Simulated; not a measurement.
Program: an electronic-structure code.

Input:

```yaml
crystal:
  periodic: [false, false, false]
  atoms:
    - { symbol: Al, position_ang: [-0.605431, 0.578092, -1.127234] }
    - { symbol: H, position_ang: [0.774962, 1.192654, -1.605507] }
    - { symbol: Cl, position_ang: [-0.811155, -1.578378, -1.451624] }
    - { symbol: Cl, position_ang: [-2.412752, 1.688751, -1.504639] }
    - { symbol: H, position_ang: [0.306414, -0.047869, 1.117353] }
    - { symbol: "N", position_ang: [-0.50354, 0.570237, 0.885098] }
    - { symbol: H, position_ang: [2.319254, -0.972946, 0.22004] }
    - { symbol: O, position_ang: [1.573959, -1.300783, 0.74713] }
    - { symbol: H, position_ang: [-1.340054, 0.174861, 1.324362] }
    - { symbol: H, position_ang: [-0.348959, 1.489423, 1.307425] }
    - { symbol: H, position_ang: [1.047302, -1.794142, 0.087596] }
magnetization:
  spin_polarized: true
  initial_magnetization: 1
basis:
  gaussian: { orbitals: cc-pVDZ }
hamiltonian:
  xc: r2scan
  dispersion: d4
neb:
  order_check: false
  images: 7
  f_tol: 0.05
  max_iterations: 8
  initial_path: linear
  final_atoms:
    - { symbol: Al, position_ang: [-0.81401309, 0.34632529, -0.75981256] }
    - { symbol: H, position_ang: [1.02089457, 0.57615905, -1.38162992] }
    - { symbol: Cl, position_ang: [-1.2256496, -1.63398667, -1.43193702] }
    - { symbol: Cl, position_ang: [-1.31226082, 2.00630405, -1.99425074] }
    - { symbol: H, position_ang: [0.92976777, -0.46063637, 1.10942936] }
    - { symbol: "N", position_ang: [-0.72672588, 0.49096634, 1.05538632] }
    - { symbol: H, position_ang: [1.25522824, 0.07785774, -0.7938692] }
    - { symbol: O, position_ang: [1.68120698, -0.91498264, 0.64874033] }
    - { symbol: H, position_ang: [-1.37953969, -0.09921611, 1.5750975] }
    - { symbol: H, position_ang: [-0.76680339, 1.4213418, 1.4743355] }
    - { symbol: H, position_ang: [1.33789491, -1.81023247, 0.49851043] }
```

Run as:

```bash
$ dft run input.yaml --threads 4 --pin off --max-ram 5120MiB --backend cpu --events-out ev --progress --plain --runs-dir out
```

Question: Does this input run?

Answer: The input was rejected before any iteration.

```
Error: a molecule whose nuclei and cores have a total charge of 68 cannot have a net charge of 0 together with 1 unpaired electrons
```

Cost: the r2SCAN-D4/cc-pVDZ path search behind this (11 atoms in its input) lasted 0.05 s of wall time on 4 threads of Arm Neoverse N1. The host was shared, so the time is rough. The program was a development build.
